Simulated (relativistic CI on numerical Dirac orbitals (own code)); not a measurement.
Method of calculation: Dirac-Coulomb-Breit CI, KLI orbitals optimised for each configuration, a model potential for QED, unscaled Slater integrals (own radial code, finite nucleus).

Configuration list (outside the closed core [Ne]): 3s2, 3s 3p, 3p2, 3s 3d, 3d2, 3p 3d, 3p 4s, 3s 4s, 3d 4s, 3s 4p, 3s 4d, 3s 4f, 3s 5s, 3s 5p, 4s2, 3s 5d, 3s 5f, 3s 5g, 3s 6s, 3s 6p, 3s 6d. Levels of other configurations are missing.

At this charge energies of transitions that change n are usually good to better than 1 %, and those within a shell (Δn = 0) to a few per cent.

Outline of the computed level scheme of Og CVII. Lowest level of each configuration: 3s2 1S_0 at 0.0 eV; 3s 3p 3P°_0 at 257.7 eV; 3p2 3P_0 at 627.0 eV; 3s 3d 3D_1 at 4807.4 eV; 3p 3d 3F°_2 at 5080.0 eV; 3d2 3F_2 at 9643.2 eV; 3s 4s 3S_1 at 11041.0 eV; 3s 4p 3P°_0 at 11177.4 eV; 3p 4s 3P°_0 at 11350.4 eV.

Some strong electric-dipole decays among the lowest 43 levels: 3s 4s 1S_0 → 3s 3p 1P°_1 (6.5e+14 s⁻¹); 3p 4s 3P°_0 → 3p2 3P_1 (6.5e+14 s⁻¹); 3p2 1S_0 → 3s 3p 1P°_1 (5.6e+14 s⁻¹); 3s 4s 3S_1 → 3s 3p 3P°_2 (5.6e+14 s⁻¹); 3s 4p 3P°_1 → 3s2 1S_0 (5.1e+14 s⁻¹); 3d2 3P_0 → 3p 3d 3D°_1 (4.6e+14 s⁻¹); 3p 3d 3F°_3 → 3s 3d 3D_2 (4.6e+14 s⁻¹); 3s 3d 3D_2 → 3s 3p 3P°_1 (4.5e+14 s⁻¹).

LS names give the leading component of a level, which can be under half, so a name can repeat, a term be missing and a line seem to break the LS rules.

Timing: the calculation behind this took 1 s (wall time) on one thread (processor not recorded).
